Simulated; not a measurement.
Computed with an electronic-structure code on PBE0-D4/def2-TZVP structures; ΔE is electronic, products minus reactants. CCSD(T)/CBS adds triple-zeta CCSD(T) − MP2 to the extrapolated MP2 energy (def2 sets, frozen cores). This one scheme is used for every species. Each species was taken in one conformer, which may not be the lowest.

Consider the ligand exchange at a B–F bond: `CBBF` + NH₃ → `CBBN` + H–F.

`CBBF`:

Cartesian coordinates in Å:
```
C -0.805 0.928 0.378
B 0.230 0.171 -0.506
B 0.975 -1.277 -0.083
F 0.432 -2.463 -0.346
H -1.774 0.630 -0.059
H -0.842 0.648 1.432
H -0.769 2.015 0.280
H 0.505 0.661 -1.572
H 2.048 -1.314 0.474
```

NH₃:

```xyz
4

N     0.194    0.073   -0.191
H     0.615   -0.183    0.693
H    -0.452    0.830   -0.005
H    -0.357   -0.720   -0.497
```

`CBBN`:

Cartesian coordinates in Å:
```
C -1.166 -1.293 0.380
B -0.363 -0.406 -0.626
B 0.372 1.048 -0.236
N 1.697 1.235 0.149
H -1.118 -2.363 0.155
H -2.220 -1.016 0.215
H -0.959 -1.128 1.438
H -0.392 -0.759 -1.780
H -0.303 2.050 -0.289
H 2.082 2.139 0.366
H 2.370 0.492 0.230
```

H–F:

```xyz
2

F     0.231    0.042    0.396
H    -0.231   -0.042   -0.396
```

```
species  CCSD(T)/def2-TZVPP energy (Eh)
 `CBBF`                      -190.36762
    NH₃                       -56.47595
 `CBBN`                      -146.49906
    H–F                      -100.34454
```

(1) Work out ΔE.

(2) What do rigid-rotor, harmonic-oscillator terms from PBE0-D4/def2-TZVP frequencies (298.15 K, 1 bar) make of the CCSD(T)/CBS value? (Estimate.)

Largest T1 diagnostic among the species: 0.012.

## Answers

(1) ΔE = (-146.49906) + (-100.34454) − (-190.36762) − (-56.47595) = -0.00003 Eh = 0.00 eV. CCSD(T)/CBS gives -0.02 eV.

(2) Computed: ΔZPE = +0.01 eV, ΔH = -0.02 eV, ΔS = -11 J/(mol·K), ΔG = +0.02 eV.

In def2-TZVPP, CCSD(T) changes the Hartree–Fock value by −0.20 eV (the triples alone add −0.02 eV) and MP2 changes it by −0.24 eV. Leaving LDA and LC-ωPBE aside and taking each functional with its dispersion term where it has one, the values, not all of them listed here, spread over 0.14 eV, from revPBE-D4 to B97M-V. LDA lies −0.11 eV from PBE without D4.

Wall-clock times of runs on species here (2 to 11 atoms): revPBE-D4/def2-TZVPP single point (4 runs), 0.15 to 2.4 s each; PBE0-D4/def2-TZVPP single point (4 runs), 0.15 to 2.9 s each; LC-wPBE/def2-TZVPP single point (3 runs), 0.75 to 2.9 s each; B97M-V/def2-TZVPP single point (4 runs), 0.45 to 11 s each; CCSD(T)/def2-TZVPP single point (4 runs), 0.25 to 98 s each; PBE0-D4/def2-TZVP vibrational analysis (4 runs), 1.2 s to 2.1 min each. They ran on 2 threads of AMD EPYC 7R13 or Arm Neoverse V2 (where recorded). Some hosts were shared, and the program was a development build.
